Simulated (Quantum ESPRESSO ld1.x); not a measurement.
Input (ld1.x (Quantum ESPRESSO 7.5)):

```
 &input
    zed=101.0,
    iswitch=1,
    rel=2,
    dft='PBESOL',
    config='[Rn] 5f13 7s2',
    rel_dist='energy',
    lsmall=.true.,
    prefix='ld1',
    max_out_wfc=37,
    file_charge='ld1.rho',
 /
```

Command: `OMP_NUM_THREADS=1 ld1.x < ld1.in > ld1.out`

It prints (banner and zero overlaps left out):

```
     Program LD1 v.7.5 starts

 classical turning point too close to mesh           7           0          -1   [2 such lines]
 state nlj           5           3   2.5000000000000000       not converged   [4 such lines]
 state nlj           7           0  0.50000000000000000       not converged
     --------------------------- All-electron run ----------------------------

     dirac relativistic calculation

     atomic number is101.00
     dft =PBESOL   lsd =0 sic =0 latt =0  beta=0.20 tr2=1.0E-14
     Exchange-correlation= PBESOL
                           (   1   4  10   8   0   0   0)
     mesh =2153 r(mesh) =  99.57185 a.u. xmin = -8.00 dx = 0.00800
     1 Ry =  13.60569312 eV, c = 137.03599908

     n l j   nl                  e(Ry)          e(Ha)          e(eV)
     Spin orbit split results
     1 0 0.5 1S 1( 2.00)    -10745.2399     -5372.6199   -146196.4363
     2 0 0.5 2S 1( 2.00)     -2081.5550     -1040.7775    -28320.9991
     2 1 0.5 2P 1( 2.00)     -2011.6622     -1005.8311    -27370.0587
     2 1 1.5 2P 1( 4.00)     -1558.3960      -779.1980    -21203.0584
     3 0 0.5 3S 1( 2.00)      -540.2585      -270.1292     -7350.5909
     3 1 0.5 3P 1( 2.00)      -508.7625      -254.3813     -6922.0666
     3 1 1.5 3P 1( 4.00)      -401.7712      -200.8856     -5466.3760
     4 0 0.5 4S 1( 2.00)      -144.6068       -72.3034     -1967.4753
     4 1 0.5 4P 1( 2.00)      -130.0958       -65.0479     -1770.0431
     4 1 1.5 4P 1( 4.00)      -100.9130       -50.4565     -1372.9914
     3 2 1.5 3D 1( 4.00)      -354.3390      -177.1695     -4821.0282
     3 2 2.5 3D 1( 6.00)      -333.9885      -166.9943     -4544.1456
     5 0 0.5 5S 1( 2.00)       -33.2668       -16.6334      -452.6185
     5 1 0.5 5P 1( 2.00)       -27.2668       -13.6334      -370.9841
     5 1 1.5 5P 1( 4.00)       -19.6281        -9.8141      -267.0540
     4 2 1.5 4D 1( 4.00)       -78.6217       -39.3109     -1069.7030
     4 2 2.5 4D 1( 6.00)       -73.4839       -36.7419      -999.7988
     6 0 0.5 6S 1( 2.00)        -4.5331        -2.2666       -61.6760
     5 2 1.5 5D 1( 4.00)       -11.0095        -5.5047      -149.7913
     5 2 2.5 5D 1( 6.00)        -9.8877        -4.9438      -134.5283
     4 3 2.5 4F 1( 6.00)       -44.0970       -22.0485      -599.9706
     4 3 3.5 4F 1( 8.00)       -42.6611       -21.3306      -580.4343
     6 1 0.5 6P 1( 2.00)        -2.7578        -1.3789       -37.5221
     6 1 1.5 6P 1( 4.00)        -1.6135        -0.8067       -21.9528
     5 3 2.5 5F 1( 6.00)        -0.4708        -0.2354        -6.4058
     5 3 3.5 5F 1( 7.00)        -0.3138        -0.1569        -4.2694
     7 0 0.5 7S 1( 2.00)        -0.3040        -0.1520        -4.1355
     Averaged results
     1 0     1S 1( 2.00)    -10745.2399     -5372.6199   -146196.4363
     2 0     2S 1( 2.00)     -2081.5550     -1040.7775    -28320.9991
     2 1     2P 1( 6.00)     -1709.4848      -854.7424    -23258.7252
     3 0     3S 1( 2.00)      -540.2585      -270.1292     -7350.5909
     3 1     3P 1( 6.00)      -437.4350      -218.7175     -5951.6062
     4 0     4S 1( 2.00)      -144.6068       -72.3034     -1967.4753
     4 1     4P 1( 6.00)      -110.6406       -55.3203     -1505.3419
     3 2     3D 1(10.00)      -342.1287      -171.0644     -4654.8986
     5 0     5S 1( 2.00)       -33.2668       -16.6334      -452.6185
     5 1     5P 1( 6.00)       -22.1743       -11.0872      -301.6973
     4 2     4D 1(10.00)       -75.5390       -37.7695     -1027.7605
     6 0     6S 1( 2.00)        -4.5331        -2.2666       -61.6760
     5 2     5D 1(10.00)       -10.3364        -5.1682      -140.6335
     4 3     4F 1(14.00)       -43.2765       -21.6383      -588.8070
     6 1     6P 1( 6.00)        -1.9949        -0.9975       -27.1426
     5 3     5F 1(13.00)        -0.3811        -0.1905        -5.1850
     7 0     7S 1( 2.00)        -0.3040        -0.1520        -4.1355

     final scf error:  3.4E-15 reached in  34 iterations

     Etot =  -71699.383408 Ry,  -35849.691704 Ha, -975519.807754 eV

     Ekin =   93736.513232 Ry,   46868.256616 Ha, 1275350.233452 eV
     Encl = -190684.012205 Ry,  -95342.006103 Ha,-2594388.153528 eV
     Eh   =   26376.857698 Ry,   13188.428849 Ha,  358875.431394 eV
     Exc  =   -1128.742133 Ry,    -564.371066 Ha,  -15357.319071 eV

     normalization and overlap integrals

     s(1S/1S) =  1.000000  <r> =   0.0118  <r2> =    0.0002  r(max) =   0.0067
     s(2S/2S) =  1.000000  <r> =   0.0485  <r2> =    0.0029  r(max) =   0.0415
     s(2P/2P) =  1.000000  <r> =   0.0388  <r2> =    0.0019  r(max) =   0.0296
     s(2P/2P) =  1.000000  <r> =   0.0503  <r2> =    0.0031  r(max) =   0.0392
     s(3S/3S) =  1.000000  <r> =   0.1271  <r2> =    0.0187  r(max) =   0.1182
     s(3P/3P) =  1.000000  <r> =   0.1188  <r2> =    0.0166  r(max) =   0.1091
     s(3P/3P) =  1.000000  <r> =   0.1395  <r2> =    0.0227  r(max) =   0.1291
     s(4S/4S) =  1.000000  <r> =   0.2742  <r2> =    0.0851  r(max) =   0.2631
     s(4P/4P) =  1.000000  <r> =   0.2712  <r2> =    0.0839  r(max) =   0.2589
     s(4P/4P) =  1.000000  <r> =   0.3104  <r2> =    0.1095  r(max) =   0.2967
     s(3D/3D) =  1.000000  <r> =   0.1196  <r2> =    0.0168  r(max) =   0.0992
     s(3D/3D) =  1.000000  <r> =   0.1255  <r2> =    0.0184  r(max) =   0.1040
     s(5S/5S) =  1.000000  <r> =   0.5558  <r2> =    0.3457  r(max) =   0.5320
     s(5P/5P) =  1.000000  <r> =   0.5723  <r2> =    0.3681  r(max) =   0.5449
     s(5P/5P) =  1.000000  <r> =   0.6547  <r2> =    0.4815  r(max) =   0.6193
     s(4D/4D) =  1.000000  <r> =   0.3038  <r2> =    0.1063  r(max) =   0.2828
     s(4D/4D) =  1.000000  <r> =   0.3149  <r2> =    0.1140  r(max) =   0.2920
     s(6S/6S) =  1.000000  <r> =   1.2301  <r2> =    1.6940  r(max) =   1.1195
     s(5D/5D) =  1.000000  <r> =   0.7142  <r2> =    0.5797  r(max) =   0.6550
     s(5D/5D) =  1.000000  <r> =   0.7423  <r2> =    0.6263  r(max) =   0.6763
     s(4F/4F) =  1.000000  <r> =   0.2971  <r2> =    0.1025  r(max) =   0.2448
     s(4F/4F) =  1.000000  <r> =   0.3024  <r2> =    0.1061  r(max) =   0.2488
     s(6P/6P) =  1.000000  <r> =   1.3750  <r2> =    2.1345  r(max) =   1.2127
     s(6P/6P) =  1.000000  <r> =   1.6763  <r2> =    3.1905  r(max) =   1.4346
     s(5F/5F) =  1.000000  <r> =   1.0712  <r2> =    1.4353  r(max) =   0.8000
     s(5F/5F) =  1.000000  <r> =   1.1215  <r2> =    1.6006  r(max) =   0.8129
     s(7S/7S) =  1.000000  <r> =   3.7812  <r2> =   16.3198  r(max) =   3.1421

     ------------------------ End of All-electron run ------------------------
```

Run on one thread of a shared host, so times are rough (Intel(R) Xeon(R) Processor @ 2.60GHz): 0.99 s of CPU time, 2.8 s wall, 34 iterations on 2153 mesh points.
